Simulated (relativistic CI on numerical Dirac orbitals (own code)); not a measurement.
Method of calculation: Dirac-Coulomb-Breit CI, KLI orbitals optimised for each configuration, a model potential for QED, unscaled Slater integrals (own radial code, finite nucleus).

The strongest absorption lines from the ground level of an ion, among the configurations computed and to levels below about 4510 eV (vacuum wavelength in Å, gf): 4.7312 (0.12), 6.6482 (0.06), 7.0652 (0.53), 7.2433 (0.98), 8.2534 (0.71), 20.993 (2.8), 26.610 (0.68), 32.348 (0.0048).

Task: Which ion is it?
A. Cn66+
B. Og72+
C. Cn68+
D. Fm54+

Result: A. Cn66+ has 46 electrons and the ground level 4s2 4p6 4d10 1S_0; the strongest line goes to 4s2 4p6 4d9 4f 1P°_1. The pattern of lines fixes the number of electrons, and along that sequence the line energies rise steadily with the charge (about as its square where n changes within one kind of shell, about linearly where n is kept but much faster in heavy ions where fine structure, which grows about as Z⁴, sets the gap, and irregularly where shells cross), which fixes Z. Configurations outside the model, such as inner-shell arrays, can give stronger lines. At this charge energies of transitions that change n are usually good to better than 1 %, and those within a shell (Δn = 0) to a few per cent.

LS names give the leading component of a level, which can be under half, so a name can repeat, a term be missing and a line seem to break the LS rules.

Run time: the run behind this took 1.5 s (wall time) on one thread of Intel Xeon 6975P-C (Granite Rapids). The host was shared with other jobs, which can slow a run.
